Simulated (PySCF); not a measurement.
Method: PBE-D3(BJ)/def2-TZVP run with PySCF 2.14.0. All species are isolated molecules in the gas phase. One relaxed conformer stands for a flexible species; it need not be the lowest. Delta-SCF ions had no search for a lower state. Excitations are Tamm–Dancoff values on a coarser integration grid. The basis has no diffuse functions, so Rydberg states are missing or too high.

Reference species (SMILES): `C=C[SiH]=C` (C–C–Si–C torsion 2°) (neutral, multiplicity 1).

| Property | Value |
|---|---|
| vertical ionisation energy (Delta-SCF) | 8.12 eV |
| S1 excitation (TDA) | 3.96 eV |

Changed species: `[SiH2]=C1CC1`.

Give the shifts of the vertical ionisation energy (Delta-SCF) and S1 excitation (TDA).

the vertical ionisation energy (Delta-SCF) hardly moves; the S1 excitation (TDA) rises by 1.13 eV, to 5.09 eV.
